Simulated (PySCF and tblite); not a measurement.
The numbers below are computed, except where a source is named.
System: C₆H₉B, numbered as in [BH:1]1[CH:2]=[CH:3][CH:4]=[CH:5][CH2:6][CH2:7]1.

Motion: inversion of the 7-membered ring (1–2–3–4–5–6–7). GFN2-xTB gives an electronic barrier of 7.0 kcal/mol.

revPBE/pcSseg-1 + D3(BJ) on GFN2-xTB geometries gives 7.2 kcal/mol and k(298 K) = 5.1×10⁷ s⁻¹.

**Question.** What does revPBE/pcSseg-1 + D3(BJ), IEF-PCM acetone give on GFN2-xTB geometries?

**Answer.** A barrier of 7.0 kcal/mol, 0.2 below the first DFT barrier (from unrounded values) and, with GFN2-xTB thermal terms, ΔG‡(298 K) = 7.1 kcal/mol and k = 7.8×10⁷ s⁻¹ (2 equivalent paths).

Programs: tblite and PySCF.

Cost: the calculation behind this (16 atoms in its input) took 1.7 min on one thread of Arm Neoverse V1, with a peak memory of 0.73 GiB. The host was shared, so the time is rough.
